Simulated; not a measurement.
Md38+, configuration [Kr] 4d10 4f14 5s2 5p1.

Calculated with a radial shooting solver on a logarithmic mesh with Libxc functionals: non-relativistic Kohn-Sham, LDA (Slater exchange, Perdew-Wang correlation), spin-unpolarised, spherical densities, point nucleus; relativity is left out, which matters for an element this heavy.

Energy parts (Ry):
total: -62632.3299
kinetic: 62620.2947
electron-nucleus: -142446.6621
Hartree: 18081.6808
exchange-correlation: -887.6433

Orbitals (lengths in bohr, moments of r in powers of bohr):
| orbital | occ. | eigenvalue (Ry) | <1/r> |
|---|---|---|---|
| 1s | 2 | -9052.819 | 100.4 |
| 2s | 2 | -1677.107 | 23.91 |
| 2p | 6 | -1631.151 | 23.97 |
| 3s | 2 | -502.5286 | 9.516 |
| 3p | 6 | -479.5646 | 9.490 |
| 3d | 10 | -436.6316 | 9.453 |
| 4s | 2 | -195.9745 | 4.453 |
| 4p | 6 | -184.9690 | 4.390 |
| 4d | 10 | -164.3865 | 4.267 |
| 4f | 14 | -135.7653 | 4.083 |
| 5s | 2 | -101.9056 | 2.406 |
| 5p | 1 | -96.85101 | 2.356 |

The highest occupied level is 5p at -1317.7 eV. The electron density at the nucleus is 7.456e+05 e/bohr^3. Virial ratio -V/T = 2.00019. The density falls to 0.001 e/bohr^3 at r = 1.26 bohr.

The run behind this took 0.09 s of wall time on one thread (processor not recorded).
